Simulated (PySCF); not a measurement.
Below is a simulated gas-phase C 1s photoelectron spectrum of `CC#C[SiH2][GeH3]`.

Every computed line was given a Gaussian of 0.6 eV full width at half maximum and an area set by the number of equivalent atoms; the highest printed point is 100. Theory: delta-SCF UKS SCAN, pcX-2 on the ionised atom, pcseg-1 elsewhere, spin-free X2C in PySCF.

binding energy (eV), intensity and a bar:
```
    288.7          0 
    288.8          1 
    288.9          3 #
    289.0          7 ##
    289.1         17 #####
    289.2         32 ##########
    289.3         53 ################
    289.4         76 #######################
    289.5         94 ############################
    289.6        100 ##############################
    289.7         95 #############################
    289.8         85 #########################
    289.9         79 ########################
    290.0         81 ########################
    290.1         91 ###########################
    290.2         99 ##############################
    290.3         98 #############################
    290.4         85 ##########################
    290.5         64 ###################
    290.6         41 ############
    290.7         23 #######
    290.8         11 ###
    290.9          5 #
    291.0          4 #
    291.1          6 ##
    291.2         14 ####
    291.3         28 ########
    291.4         48 ##############
    291.5         70 #####################
    291.6         89 ###########################
    291.7         97 #############################
    291.8         91 ###########################
    291.9         72 ######################
    292.0         50 ###############
    292.1         29 #########
    292.2         15 ####
    292.3          6 ##
    292.4          2 #
    292.5          1 
    292.6          0
```

**Question.** How many maxima does the curve show, and how many computed lines lie under it?

**Answer.** The curve has 3 maxima (at 289.6, 290.2 and 291.7 eV). Under it lie 3 lines from 3 inequivalent carbon sites.

**Question.** Decompose the envelope and assign each component. Numbering: `[CH3:1][C:2]#[C:3][SiH2:4][GeH3:5]`.

**Answer.** 
| position (eV) | relative area | line | atoms | environment |
| --- | --- | --- | --- | --- |
| 289.58 | 1 | C 1s | C3 | alkyne carbon |
| 290.27 | 1 | C 1s | C2 | alkyne carbon |
| 291.70 | 1 | C 1s | C1 | propargylic carbon |

**Question.** What are the centre and the root-mean-square width of the whole band?

**Answer.** The area-weighted mean of the lines is 290.52 eV. Their own spread about it is 0.89 eV (rms) and each Gaussian has σ = 0.6/2.355 = 0.25 eV; the variances add, which gives 0.92 eV.

Lowest listed C 1s: C3, bonded to C (triple bond) and Si. Highest, 2.12 eV above it: C1, bonded to C and 3 H. The widest gap between neighbouring values is 1.43 eV, between 290.27 and 291.70 eV.

Shake-up satellites, vibrational structure and lifetime widths aren't simulated. Spin contamination (⟨S²⟩ against 0.75 for a pure doublet) is marked for C 1s of C2 (0.86), which makes this value less certain. Isolated species at its PBE0-D3(BJ)/def2-SVP geometry, gas phase.

Time and hardware: the PySCF run behind this (13 atoms in its input) took 28 s (wall time) on one thread of Arm Neoverse V1, with a peak memory of 0.61 GiB. The host was shared with other jobs, which can slow a run.
